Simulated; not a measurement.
An input meant for the cluster Ba4Te3 (charge 0, singlet; atoms displaced at random, 0.08 Å in each coordinate).

```yaml
crystal:
  periodic: [true, true, true]
  atoms:
    - {symbol: Ba, position_ang: [0.777094, 2.966581, 0.046158]}
    - {symbol: Ba, position_ang: [-2.725253, 0.119425, 1.023096]}
    - {symbol: Ba, position_ang: [0.237022, -1.184322, -2.019399]}
    - {symbol: Ba, position_ang: [1.337279, -1.017934, 2.387946]}
    - {symbol: Te, position_ang: [-1.034578, -2.599346, 0.722825]}
    - {symbol: Te, position_ang: [-1.509360, 1.340259, -1.552870]}
    - {symbol: Te, position_ang: [2.835845, 0.172238, -0.467161]}
basis:
  gaussian: {orbitals: def2-TZVP}
hamiltonian: {xc: {name: PBE0}, dispersion: d3bjatm}
scf: {omitted_lower_state_checks: [starts]}
```

```sh
$ dft run in.yaml --threads 4 --pin off --events-out ev --progress --plain --max-ram 6963MiB
```

It prints (some lines left out):

```
Error: YAML parse error: error: line 2 column 3: crystal: missing field `lattice` (a structure is typed as `lattice` and `atoms`, a molecule's as `atoms` in Å alone, or read from a run's directory, `checkpoint`)
 --> <input>:2:3
1 | crystal:
2 |   periodic: [true, true, true]
3 |   atoms:
4 |     - {symbol: Ba, position_ang: [0.777094, 2.966581, 0.046158]}
```

In this input the species is marked periodic without a cell. The input was rejected before any iteration.

Run time: the run behind this (7 atoms in its input) lasted 0.05 s of wall time on 4 threads of Arm Neoverse V2. The host was shared, so the time is rough. The program was a development build.
